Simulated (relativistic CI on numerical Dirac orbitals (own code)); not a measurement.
**Forbidden lines of Rf⁹⁹⁺**

Method of calculation: Dirac-Coulomb-Breit CI, KLI orbitals optimised for each configuration, a model potential for QED, unscaled Slater integrals (own radial code, finite nucleus).

Configuration list (outside the closed core 1s2): 2s2 2p, 2s 2p2, 2p3, 2s2 3s, 2s2 3p, 2s2 3d, 2p2 3s, 2p2 3p, 2p2 3d, 2s 2p 3s, 2s 2p 3p, 2s 2p 3d, 2s2 4s, 2s2 4p, 2s2 4d, 2s2 4f. Levels of other configurations are missing.

| λ vac (Å) | Lower | Upper | Type | A (s⁻¹) | gf | Branching (%) |
| --- | --- | --- | --- | --- | --- | --- |
| 0.3572 | 2s2 2p 2P°_1/2 [1] | 2s2 4f 2F°_5/2 [65] | E2 | 4.19e+13 | 4.81e-03 | 2.8 |
| 0.3599 | 2s2 2p 2P°_1/2 [1] | 2s2 4p 2P°_3/2 [62] | E2 | 8.52e+12 | 6.62e-04 | 4.1 |
| 0.4351 | 2s2 2p 2P°_3/2 [3] | 2s 2p 3d 2F°_7/2 [100] | E2 | 8.67e+13 | 1.97e-02 | 3.5 |
| 0.4356 | 2s 2p2 4P_3/2 [4] | 2p2 3d 4D_7/2 [103] | E2 | 1.13e+14 | 2.57e-02 | 20.1 |
| 0.4361 | 2s 2p2 2D_5/2 [5] | 2p2 3d 2G_9/2 [104] | E2 | 1.25e+14 | 3.55e-02 | 25.7 |
| 0.4363 | 2s2 2p 2P°_3/2 [3] | 2s 2p 3d 2P°_1/2 [99] | E2 | 1.46e+14 | 8.36e-03 | 2.1 |
| 0.4368 | 2s2 2p 2P°_3/2 [3] | 2s 2p 3d 2D°_3/2 [98] | E2 | 1.46e+14 | 1.68e-02 | 2.5 |
| 0.4370 | 2s2 2p 2P°_1/2 [1] | 2s 2p 3d 2P°_3/2 [42] | E2 | 1.38e+14 | 1.58e-02 | 2.2 |
| 0.4430 | 2s 2p2 4P_3/2 [4] | 2p2 3d 4D_1/2 [91] | E2 | 1.08e+14 | 6.36e-03 | 4.8 |
| 0.4432 | 2s 2p2 4P_3/2 [4] | 2p2 3d 4F_3/2 [88] | E2 | 8.63e+13 | 1.02e-02 | 2.7 |
| 0.4433 | 2s 2p2 4P_3/2 [4] | 2p2 3d 4F_5/2 [87] | E2 | 4.59e+13 | 8.11e-03 | 3.6 |
| 0.4437 | 2s 2p2 2D_5/2 [5] | 2p2 3d 2G_7/2 [90] | E2 | 4.72e+13 | 1.11e-02 | 5.7 |
| 0.4439 | 2s 2p2 2D_5/2 [5] | 2p2 3d 4F_5/2 [87] | E2 | 3.52e+13 | 6.23e-03 | 2.8 |
| 0.4451 | 2s 2p2 4P_1/2 [2] | 2p2 3d 2D_3/2 [41] | E2 | 1.19e+14 | 1.42e-02 | 9.0 |
| 0.4454 | 2s2 2p 2P°_1/2 [1] | 2s 2p 3d 2F°_5/2 [33] | E2 | 9.03e+13 | 1.61e-02 | 7.3 |
| 0.4458 | 2s 2p2 2D_3/2 [6] | 2p2 3d 2G_7/2 [90] | E2 | 6.35e+13 | 1.51e-02 | 7.7 |
| 0.4461 | 2s 2p2 2P_1/2 [7] | 2p2 3d 4F_5/2 [87] | E2 | 3.30e+13 | 5.91e-03 | 2.6 |
| 0.4520 | 2s 2p2 2D_3/2 [6] | 2s 2p 3p 2S_1/2 [77] | E2 | 1.48e+13 | 9.05e-04 | 2.7 |
| 0.4524 | 2s2 2p 2P°_1/2 [1] | 2s2 3p 2P°_3/2 [26] | E2 | 1.62e+13 | 1.98e-03 | 13.8 |
| 0.4526 | 2s 2p2 4P_3/2 [4] | 2s 2p 3p 4D_7/2 [67] | E2 | 1.03e+13 | 2.54e-03 | 11.5 |
| 0.4532 | 2s 2p2 2D_5/2 [5] | 2s 2p 3p 4D_7/2 [67] | E2 | 6.09e+12 | 1.50e-03 | 6.8 |
| 0.4548 | 2s 2p2 4P_1/2 [2] | 2s 2p 3p 2D_5/2 [29] | E2 | 1.30e+13 | 2.41e-03 | 11.9 |
| 0.4563 | 2s2 2p 2P°_3/2 [3] | 2s2 4f 2F°_7/2 [66] | E2 | 5.59e+13 | 1.40e-02 | 3.9 |
| 0.4624 | 2s2 2p 2P°_3/2 [3] | 2s2 4p 2P°_3/2 [62] | E2 | 5.23e+12 | 6.71e-04 | 2.5 |
| 0.6271 | 2s2 2p 2P°_3/2 [3] | 2s2 3p 2P°_3/2 [26] | E2 | 1.23e+13 | 2.90e-03 | 10.5 |
| 0.6275 | 2s 2p2 2P_3/2 [11] | 2s 2p 3p 2S_1/2 [77] | E2 | 1.56e+13 | 1.84e-03 | 2.8 |
| 0.6279 | 2s 2p2 2D_5/2 [5] | 2s 2p 3p 2D_5/2 [29] | E2 | 6.92e+12 | 2.45e-03 | 6.3 |
| 0.6281 | 2s 2p2 4P_5/2 [9] | 2s 2p 3p 4D_7/2 [67] | E2 | 8.76e+12 | 4.14e-03 | 9.7 |
| 0.6321 | 2s 2p2 2D_3/2 [6] | 2s 2p 3p 2D_5/2 [29] | E2 | 3.21e+12 | 1.15e-03 | 2.9 |
| 0.7079 | 2s2 2p 2P°_3/2 [3] | 2s2 3p 2P°_1/2 [17] | E2 | 2.11e+13 | 3.17e-03 | 27.8 |

Terms are leading LS components. Brackets give the number of a level in order of energy, since labels repeat. The list gives strong lines, with weight on those to low levels, among the lowest 116 of 132 levels, so that lines to higher ones, which can be the strongest, are missing. Levels whose partners in the same complex of configurations lie outside the list can be far off, and so can their lines. Rates are taken at the computed energies, electric ones in the length gauge.

At this charge energies of transitions that change n are usually good to better than 1 %, and those within a shell (Δn = 0) to a few per cent.

LS names give the leading component of a level, which can be under half, so a name can repeat, a term be missing and a line seem to break the LS rules.

Timing: the calculation behind this took 0.82 s on one thread (processor not recorded).
